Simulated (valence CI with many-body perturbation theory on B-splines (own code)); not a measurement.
Results of a calculation; reference values are marked as such.
## Sensitivity of CI+MBPT for Ac XIX

Method: relativistic CI+MBPT: three valence electrons over a frozen Dirac-Fock core [Xe] 4f14, radial functions for each j: 6 s, 6 p, 5 d, 5 f, 1 g, with the one-electron correlation potential Σ1, the two-electron term Σ2, the three-electron term Σ3, Breit, model QED; selected CI, second order for the rest (own B-spline code, finite nucleus).

No measured spectrum was set against this ion. As an estimate, terms of the open shell hold to 2 to 4 % of their energy, and close levels can change places. The list stops below the first excitations out of the core. Only levels of the ground parity were solved; by the run's estimate the other parity begins above the list, which can be wrong where configurations are misplaced.

The reference run has the lowest level (5d3/2^3) J=3/2 and an ionisation energy of 417.219 eV. Its largest variational space holds 3015 state functions.

Levels are named by their leading jj configuration (3d3/2^4 stands for four electrons in 3d with j = 3/2), which in mixed levels can hold well under half, so a name can repeat and another be missing. Letters in brackets count levels of one name in rising energy.

Changed runs:
A. correlating orbitals by l 3 3 3 3 1 → 2 3 1 1 3
B. scale of Σ1 1 → 1.1
C. hole-hole ladder in Σ2 on → off
D. factor on the speed of light 1 → 0.9 (bad on purpose)

Excitation energies of the reference run in cm⁻¹, and shifts in cm⁻¹:

```tsv
Level	Reference	A	B	C	D
(5d3/2^2 5d5/2) J=5/2 [a]	50848	+2.8	+107	-849	+14756
(5d3/2^2 5d5/2) J=3/2	61271	-17	+103	-24	+14137
(5d3/2^2 5d5/2) J=7/2	66526	+1.9	+114	-827	+15381
(5d3/2^2 5d5/2) J=9/2	68724	-0.9	+109	-1231	+14719
(5d3/2^2 5d5/2) J=1/2	69162	-25	+107	+335	+14484
(5d3/2^2 5d5/2) J=5/2 [b]	100786	-7.3	+126	+908	+16663
(5d3/2 5d5/2^2) J=7/2 [a]	117660	+10	+212	-957	+29096
(5d3/2 5d5/2^2) J=9/2	124168	+2.2	+218	-1343	+29816
(5d3/2 5d5/2^2) J=3/2 [a]	131452	+11	+215	+513	+29462
(5d3/2 5d5/2^2) J=1/2	135713	-16	+217	+643	+29485
(5d3/2 5d5/2^2) J=11/2	140100	-4.1	+219	-1688	+29676
(5d3/2 5d5/2^2) J=5/2 [a]	140504	-5.0	+205	+250	+28228
Ionisation energy (eV)	417.219	-0.00058	+0.216	-0.195	-0.031
```

Cost: 5 timed runs behind this took 70 to 82 s of wall time each (median 81 s), on one thread of Arm Neoverse N1. The hosts were shared with other jobs.
